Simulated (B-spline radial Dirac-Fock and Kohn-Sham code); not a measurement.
## Electron momentum distribution of Md⁵⁸⁺: Compton profiles

System: the Md⁵⁸⁺ ion, configuration [Kr] 4d7.

Input of the calculation (task.json; shells as n, l, electrons):

```json
{"items": [{
  "Z": 101,
  "q": 58,
  "cfg": [[1, 0, 2], [2, 0, 2], [2, 1, 6], [3, 0, 2], [3, 1, 6], [3, 2, 10], [4, 0, 2], [4, 1, 6], [4, 2, 7]],
  "A": 258,
  "rrms": 5.8921,
  "do": ["scatter"],
  "s": [0.0, 0.05, 0.1, 0.15, 0.2, 0.25, 0.3, 0.35, 0.4, 0.45, 0.5, 0.6, 0.7, 0.8, 0.9, 1.0, 1.1, 1.2, 1.4, 1.6, 1.8, 2.0, 2.5, 3.0, 3.5, 4.0, 5.0, 6.0],
  "pz": [0, 0.1, 0.2, 0.3, 0.4, 0.5, 0.6, 0.8, 1.0, 1.2, 1.4, 1.6, 1.8, 2.0, 2.5, 3.0, 4.0, 5.0, 7.0, 10.0, 15.0, 20.0, 30.0, 40.0, 60.0, 100.0],
  "hv_scatter": [1000, 5000, 8047.8, 10000, 17479.3, 30000, 100000, 500000]
}]}
```

Run with: `python xray_run.py task.json out`

These are calculated numbers from a B-spline atomic structure program; the model is the impulse approximation on Dirac-Fock densities. pz is in atomic units of momentum; subshell profiles are per electron, for a selection of subshells; open shells are spread over both j values by their weights.

```
 pz   J total   J 2p1/2   J 3p1/2   J 3p3/2   J 4d5/2
  0     1.481    0.0109    0.0289    0.0330    0.0450
0.6     1.477    0.0109    0.0289    0.0330    0.0450
0.8     1.475    0.0109    0.0289    0.0330    0.0450
  1     1.471    0.0109    0.0289    0.0330    0.0450
1.2     1.467    0.0109    0.0289    0.0330    0.0450
1.4     1.463    0.0109    0.0289    0.0330    0.0450
1.6     1.457    0.0109    0.0289    0.0330    0.0450
1.8     1.451    0.0109    0.0289    0.0329    0.0450
  2     1.443    0.0109    0.0289    0.0329    0.0450
2.5     1.422    0.0109    0.0289    0.0329    0.0449
  3     1.396    0.0109    0.0288    0.0328    0.0448
  4     1.327    0.0109    0.0287    0.0325    0.0443
  5     1.241    0.0109    0.0284    0.0320    0.0430
  7     1.035    0.0109    0.0272    0.0299    0.0368
 10    0.7412    0.0108    0.0235    0.0240    0.0208
 15    0.4555    0.0105    0.0144    0.0120   0.00448
 20    0.3048   0.00990   0.00661   0.00441   0.00277
 30    0.1413   0.00786   0.00133   0.00153   0.00171
 40   0.07180   0.00553   0.00105   0.00139  0.000556
 60   0.02446   0.00230  0.000676  0.000515  5.10e-05
100  0.006136  0.000407  0.000129  4.73e-05  1.12e-06
```

J(0) = 1.481. The 4p3/2 subshell gives the largest part, 16 %.

Mean momentum ⟨p⟩ by subshell (a.u.): 1s1/2 135, 2s1/2 47.9, 2p1/2 61.5, 2p3/2 46.2, 3s1/2 23.6, 3p1/2 27.9, 3p3/2 23.4, 3d3/2 28.0, 3d5/2 26.8, 4s1/2 14.0, 4p1/2 15.7, 4p3/2 14.0, 4d3/2 15.9, 4d5/2 15.4.
